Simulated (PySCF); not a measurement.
C2H7NSi2, SMILES [SiH3][C@H]1N=C[SiH2]1. Heavy atoms are numbered as in [SiH3:1][C@H:2]1[N:3]=[CH:4][SiH2:5]1. Hydrogens are named by the atom that carries them.

Geometry: B3LYP-D3(BJ)/def2-SVP. The structure was generated by enumeration; whether it is a known compound was not checked.

Calculation: PBE/def2-TZVP (PySCF).

ESP charges are fitted to the potential on shells at 1.4 to 2.0 van der Waals radii. Atomic charges (e), one atom of each kind:

| atom | IAO | ESP fit | Löwdin | meta-Löwdin |
|---|---|---|---|---|
| Si1 (SiH3) | 0.57 | 0.01 | 0.24 | 0.43 |
| C2 (CH) | -0.54 | 0.14 | -0.48 | -0.43 |
| N3 | -0.24 | -0.44 | 0.13 | -0.20 |
| C4 (CH) | -0.25 | 0.13 | -0.32 | -0.20 |
| Si5 (SiH2) | 0.66 | 0.01 | 0.30 | 0.51 |
| H on Si1 | -0.11 | 0.00 | -0.03 | -0.08 |
| H on C2 | 0.17 | 0.10 | 0.15 | 0.14 |
| H on C4 | 0.15 | 0.09 | 0.11 | 0.12 |
| H on Si5 | -0.10 | -0.01 | -0.02 | -0.07 |

Computed Mayer and Wiberg (Löwdin basis) orders of the bonds:
```
bond    Mayer  Wiberg
------  -----  ------
Si1–C2   0.98    1.16
C2–N3    0.91    1.24
N3–C4    1.85    2.23
C2–Si5   0.95    1.05
C4–Si5   0.98    1.11
```
